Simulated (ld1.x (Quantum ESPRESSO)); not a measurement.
**aluminium (Al): PAW pseudisation with PBE, scalar-relativistic reference atom.**

```json
{
  "Element": "aluminium (Al)",
  "Generator": "ld1.x (Quantum ESPRESSO) 7.5",
  "Type": "PAW",
  "Functional": "PBE",
  "Relativity": "scalar-relativistic",
  "Frozen core": "[Ne]",
  "Valence charge": "3",
  "Reference configuration": "3s2 3p1",
  "Partial waves": "3s (bound): rcut 1.85, rcutus 2.50 bohr; 3s channel at 0.55 Ry: rcut 1.85, rcutus 2.50 bohr; 3p (bound): rcut 2.15, rcutus 2.50 bohr; 3p channel at 4.35 Ry: rcut 2.15, rcutus 2.50 bohr; 3d channel at 0.45 Ry: rcut 1.70, rcutus 2.15 bohr; 3d channel at 1.85 Ry: rcut 1.70, rcutus 2.15 bohr",
  "Local potential": "all-electron potential smoothed inside 1.75 bohr (lloc = -1)",
  "Core correction": "a·sin(br)/r model core inside 1.70 bohr",
  "Augmentation charge": "GAUSS, radius 1.30 bohr"
}
```

All-electron outer shells of the reference configuration (PBE, scalar-relativistic, ld1.x):

```json
{"shell": "2s", "level (eV)": "-108.17", "outermost node (bohr)": "0.16", "outermost maximum (bohr)": "0.50"}
{"shell": "2p", "level (eV)": "-69.64", "outermost node (bohr)": "–", "outermost maximum (bohr)": "0.43"}
{"shell": "3s", "level (eV)": "-7.75", "outermost node (bohr)": "0.80", "outermost maximum (bohr)": "2.09"}
{"shell": "3p", "level (eV)": "-2.71", "outermost node (bohr)": "0.82", "outermost maximum (bohr)": "2.64"}
```

Task: Does the generator finish with these settings?

Result: No. ld1.x (Quantum ESPRESSO) 7.5 stopped with "new_paw_hamiltonian: negative rho": the spherical valence density built from the smooth waves and the augmentation charge turned negative at some radius.

Timing: the run behind this lasted 0.13 s of wall time on one thread (processor not recorded).
